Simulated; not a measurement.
Ac I, configuration [Rn] 6d1 7s2. Calculated with a radial shooting solver on a logarithmic mesh with Libxc functionals: scalar-relativistic Kohn-Sham, SCAN, spin-unpolarised, spherical densities, finite nucleus; meta-GGA in the generalised Kohn-Sham scheme; Fermi nuclear charge, rms radius 5.6697 fm.

Unscreened Slater integrals over Kohn-Sham orbitals (cm^-1).

integral    value
F0(6d,6d)   56393
F2(6d,6d)   28569
F4(6d,6d)   18573
F0(6d,7s)   49604
G2(6d,7s)   20178
F0(6d,6p)   69139
F2(6d,6p)   29605
G1(6d,6p)   30068
G3(6d,6p)   18672
F0(6d,6s)   71600
G2(6d,6s)   13780
F0(7s,7s)   45714
F0(7s,6p)   56367
G1(7s,6p)  5423.1
F0(7s,6s)   57647
G0(7s,6s)  2316.1
F0(6p,6p)   99709
F2(6p,6p)   54296
F0(6p,6s)  109000
G1(6p,6s)   68253
F0(6s,6s)  122720

Derived for the open shells (J is the average intra-shell exchange parameter used in DFT+U). 6d: Racah B = F2/49 - 5 F4/441 = 372.5 cm^-1, C = 35 F4/441 = 1474 cm^-1, C/B = 3.96, F4/F2 = 0.650, J = (F2 + F4)/14 = 3367 cm^-1.

Cost: the run behind this needed 0.19 s of wall time on one thread (processor not recorded).
